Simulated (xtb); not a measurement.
F$_{4}$Ge, triplet, at the geometry of the source list (a higher spin typed on purpose: for a closed-shell molecule this is an excited state); GFN2-xTB with ALPB(water) run with xtb.

Starting point, a job that works:

xtb was given this input:
```
$ xtb mol.xyz --gfn 2 --chrg 0 --uhf 2 --alpb water --json

# file mol.xyz
5

F      1.27560000    -1.08000000    -0.08540000
Ge    -0.00110000    -0.00030000    -0.00070000
F      0.59470000     1.56410000    -0.00640000
F     -1.00880000    -0.21820000    -1.31790000
F     -0.86040000    -0.26560000     1.41050000
```

It converges to -20.66304 Eh.

Edit:
```diff
 # file mol.xyz
-5
+6
```

Question: What happens when this is run?

Answer: The first line of the XYZ file counts one atom too many. The program stops before any SCF cycle: `-1- Error: Atom number missmatch in xyz file`.

Edit:
```diff
 # file mol.xyz
-5
+6
+Ge   -0.00110000   -0.00030000   -0.00070000
```

Question: What happens when this is run?

Answer: The line of atom 2 was pasted twice. The program stops before any SCF cycle: `-1- Found *very* short distance of  0.000E+00 for Ge2-Ge3`.

Edit:
```diff
-$ xtb mol.xyz --gfn 2 --chrg 0 --uhf 2 --alpb water --json
+$ xtb mol.xyz --gfn 3 --chrg 0 --uhf 2 --alpb water --json
```

Question: Predict the outcome of the edited job.

Answer: --gfn 3 names no method. The program accepts it and gives the same energy as the correct input, -20.66304 Eh, so here the slip does no harm.

Edit:
```diff
-$ xtb mol.xyz --gfn 2 --chrg 0 --uhf 2 --alpb water --json
+$ xtb mol.xyz --gfn 2 --chrg 0 --uhf 2 --alpb dfm --json
```

Question: What does the program do after this edit?

Answer: The solvent name is misspelt. The program stops before any SCF cycle: `-1- solv_model_loadInternalParam: solvent: 'dfm' is not parametrized`.
